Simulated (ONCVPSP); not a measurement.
# Th, ONCV: configuration errors across variants

thorium, optimised norm-conserving Vanderbilt (ONCV), made with ONCVPSP 4.0.1 (PBE, scalar-relativistic). Core [Xe] 4f14 5d10, reference 6s2 6p6 6d2 7s0.5 (charge +1.5). Waves: 6s+7s: rc 2.40 bohr, ncon 4, nbas 8, qcut 5.7 1/bohr, 2 projectors; 6p: rc 2.00 bohr, ncon 4, nbas 8, qcut 4 1/bohr, 2 projectors, debl 3.3 Ha; 6d: rc 3.20 bohr, ncon 3, nbas 8, qcut 5.6 1/bohr, 1 projector; f scattering state at 0.08 Ha: rc 3.00 bohr, ncon 4, nbas 8, qcut 3.6 1/bohr, 2 projectors, debl 2.9 Ha. Local part: polynomial inside 1.65 bohr (lpopt 2, dvloc0 0 Ha). Core correction: Teter function, fcfact 6, rcfact 1.65.

In the f channel the program set the typed energies aside and used -0.482, 2.418 Ha.

All-electron excitation energies from the reference (eV): (1) 6s2 6p6 6d2 7s2 -12.286; (2) 6s2 6p6 6d2 7s1 -5.400; (3) 6s2 6p6 6d2 7s0 6.783; (4) 6s2 6p6 6d0 7s0 52.752.

Errors AE − PS in meV (a dash: test not solved or not reliable):

| change | (1) | (2) | (3) | (4) | bound ghosts | GHOST(+) flags above zero |
| --- | --- | --- | --- | --- | --- | --- |
| base | -19 | -2.5 | -8.6 | -291 | none | s, p |
| p: rc 1.46; local potential polynomial inside 1.46 bohr (lpopt 2, dvloc0 0 Ha) | -19 | -2.5 | -8.6 | -291 | none | s, p |
| f: nbas 7 | -19 | -2.5 | -8.6 | -291 | none | s, p |
| local potential polynomial inside 1.90 bohr (lpopt 5, dvloc0 3 Ha) | -19 | -2.5 | -8.6 | -291 | none | s |

Give the same row for: core correction Teter function, fcfact 5.5, rcfact 1.65.

-17, -2.2, -8.1, -272; bound ghosts: none; GHOST(+) flags above zero: s, p.

Time and hardware: 5 timed runs behind this took 6.2 to 6.4 s of wall time each (median 6.2 s), on one thread (processor not recorded).
